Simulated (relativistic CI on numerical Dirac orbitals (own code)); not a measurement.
# One change at a time: Md31+

Base calculation: Dirac-Coulomb-Breit CI, orbitals from a KLI potential per configuration, model QED (radiative potential, 1s self-energy scaled to tabulated hydrogen-like ionisation energies), unscaled Slater integrals.

Configurations in the expansion (outside the closed core [Kr] 4d10 4f14): 5s2.5p6.5d2, 5s2.5p6.5d.5f, 5s2.5p5.5d3, 5s2.5p6.5d.5g, 5s2.5p6.5d.6s, 5s.5p6.5d3, 5s2.5p5.5d2.5f, 5s2.5p6.5d.6p, 5s2.5p6.5f.6s, 5s2.5p5.5d2.5g, 5s.5p6.5d2.5f, 5s2.5p6.6s.6p, 5s2.5p6.5d.6d, 5s2.5p6.5f.5g, 5s2.5p5.5d2.6s, 5s.5p6.5d2.5g, 5s2.5p6.5d.6f, 5s2.5p6.5g.6p, 5s2.5p6.5d.7s, 5s2.5p5.5d2.6p, 5s2.5p6.5f2, 5s2.5p5.5f3, 5s2.5p6.5g2, 5s2.5p5.5f.5g2, 5s2.5p6.6s2, 5s2.5p5.5f.6s2, 5p6.5d4, 5p5.5d5, 5p5.5d4.5f, 5s2.5p6.5f.6p, 5s2.5p5.5f2.6p, 5s2.5p6.5g.6s, 5s2.5p5.5f.5g.6s, 5s2.5p6.6p2, 5s2.5p5.5f.6p2. Double excitations out of closed p, d and f shells are left out; levels of such configurations are missing from the list, as are those of other unlisted configurations, and high levels can miss mixing partners. These lack a partner that the ground configuration has and come out too high: 5s2.5p5.5d2.5g, 5s.5p6.5d2.5f, 5s2.5p5.5d2.6s, 5s.5p6.5d2.5g, 5s2.5p5.5d2.6p.

Variants: (1) P86 correlation estimate; (2) non-relativistic limit; (3) only the first configuration. Shifts of the energy above 5s2.5p6.5d2 3F_2, in cm⁻¹, for the lowest level and the first level of each name with at least 55 % of one term (blank where a level changes its place among those of its configuration and J or its character, or is not in the variant):

```tsv
Level	Base	Δ(1)	Δ(2)	Δ(3)
5s2.5p6.5d2 3F_2	0	0	0	0
5s2.5p6.5d2 3P_0	49618	0	-20952	+1107
5s2.5p6.5d2 3F_3	161750	-1	-161750	-226
5s2.5p6.5d2 3P_1	191621	0	-162954	+1315
5s2.5p6.5d2 1G_4	192426	+3		+1441
5s2.5p6.5d2 3F_4	341813	+1		+511
5s2.5p6.5d2 1S_0	415199	-3	-302324	-1642
5s2.5p5.5d3 3P°_1	1391780	+1245		
5s2.5p5.5d3 3I°_7	1396525	+1244	-388139
```

At this charge energies of transitions that change n are usually good to better than 1 %, and those within a shell (Δn = 0) to a few per cent. Terms inside the open d or f shell come out 10 to 20 % too wide with unscaled integrals.

Ionisation energy from the two ground configurations alone: base 958.431 eV; P86 correlation estimate 960.254 eV. The NIST ASD value (theoretical) is 958 eV.

LS names give the leading component of a level, which can be under half, so a name can repeat, a term be missing and a line seem to break the LS rules.

Cost: 4 timed runs behind this needed 0.09 to 8.2 s of wall time each, on one thread of Intel Xeon 6975P-C (Granite Rapids). The hosts were shared, so the times are rough.
